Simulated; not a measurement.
fac-MoCl3(NCMe)3 (C6H9Cl3MoN3). Charge 0, multiplicity 4. Geometry PBE-D4/def2-SVP; atoms count from 1.

```xyz
22

C    -1.1619   -2.3018   -0.9784
C    -1.3984   -3.7263   -1.1019
C    -0.9921    1.1658    2.2983
C    -1.1492    1.3803    3.7229
C     2.3906    0.8753   -1.0538
C     3.8291    0.9492   -1.2134
Cl   -0.6301    3.3108   -0.9134
Cl   -0.7552    0.7648   -3.3205
Cl   -3.2431    0.9736   -0.8592
Mo   -0.8723    0.9505   -0.9575
N    -1.0009   -1.1421   -0.9111
N    -0.8945    1.0260    1.1380
N     1.2221    0.8460   -0.9580
H    -1.1530   -4.0655   -2.1294
H    -2.4666   -3.9531   -0.9054
H    -0.7776   -4.2987   -0.3829
H    -2.1906    1.1528    4.0307
H    -0.9349    2.4397    3.9733
H    -0.4597    0.7338    4.3032
H     4.1907    1.9648   -0.9512
H     4.1053    0.7420   -2.2679
H     4.3423    0.2122   -0.5626
```

In the def2 sets Mo takes a core potential; there is no spin–orbit coupling. Single mean-field runs in def2-TZVP are fitted with def2-universal-jkfit. Another isomer (quartet) lies 0.20 eV lower at PBE0-D4/def2-TZVP; other spin states weren't run for this one.

Estimate the Mulliken populations from the PBE0/def2-TZVP orbitals of the program.


```json
{"atom": "C1", "charge (e)": "-0.06", "spin (α − β)": "0.19", "d electrons": "–"}
{"atom": "C2", "charge (e)": "-0.27", "spin (α − β)": "-0.02", "d electrons": "–"}
{"atom": "C3", "charge (e)": "-0.06", "spin (α − β)": "0.19", "d electrons": "–"}
{"atom": "C4", "charge (e)": "-0.27", "spin (α − β)": "-0.02", "d electrons": "–"}
{"atom": "C5", "charge (e)": "-0.06", "spin (α − β)": "0.19", "d electrons": "–"}
{"atom": "C6", "charge (e)": "-0.27", "spin (α − β)": "-0.02", "d electrons": "–"}
{"atom": "Cl7", "charge (e)": "-0.44", "spin (α − β)": "0.08", "d electrons": "–"}
{"atom": "Cl8", "charge (e)": "-0.44", "spin (α − β)": "0.08", "d electrons": "–"}
{"atom": "Cl9", "charge (e)": "-0.44", "spin (α − β)": "0.08", "d electrons": "–"}
{"atom": "Mo10", "charge (e)": "0.53", "spin (α − β)": "2.56", "d electrons": "4.20"}
{"atom": "N11", "charge (e)": "0.05", "spin (α − β)": "-0.13", "d electrons": "–"}
{"atom": "N12", "charge (e)": "0.04", "spin (α − β)": "-0.13", "d electrons": "–"}
{"atom": "N13", "charge (e)": "0.05", "spin (α − β)": "-0.13", "d electrons": "–"}
{"atom": "H14", "charge (e)": "0.19", "spin (α − β)": "0.01", "d electrons": "–"}
{"atom": "H15", "charge (e)": "0.19", "spin (α − β)": "0.01", "d electrons": "–"}
{"atom": "H16", "charge (e)": "0.17", "spin (α − β)": "0.01", "d electrons": "–"}
{"atom": "H17", "charge (e)": "0.19", "spin (α − β)": "0.01", "d electrons": "–"}
{"atom": "H18", "charge (e)": "0.19", "spin (α − β)": "0.01", "d electrons": "–"}
{"atom": "H19", "charge (e)": "0.17", "spin (α − β)": "0.01", "d electrons": "–"}
{"atom": "H20", "charge (e)": "0.19", "spin (α − β)": "0.01", "d electrons": "–"}
{"atom": "H21", "charge (e)": "0.19", "spin (α − β)": "0.01", "d electrons": "–"}
{"atom": "H22", "charge (e)": "0.17", "spin (α − β)": "0.01", "d electrons": "–"}
```
Mulliken values depend strongly on the basis.

Where does the spin sit?

Summed by element: C 0.52, Cl 0.24, Mo 2.56, N -0.38, H 0.06, of 3 unpaired in all. Largest on single atoms: Mo10 2.56, C1 0.19, C3 0.19.

And the Mayer bond orders between heavy atoms (over 0.3)?

Cl7–Mo10 1.01 (2.37 Å); Cl8–Mo10 1.01 (2.37 Å); Cl9–Mo10 1.01 (2.37 Å); Mo10–N11 0.48 (2.10 Å); Mo10–N12 0.48 (2.10 Å); Mo10–N13 0.48 (2.10 Å); C1–C2 1.00 (1.45 Å); C1–N11 2.71 (1.17 Å); C3–C4 1.00 (1.45 Å); C3–N12 2.71 (1.17 Å); C5–C6 1.00 (1.45 Å); C5–N13 2.71 (1.17 Å).
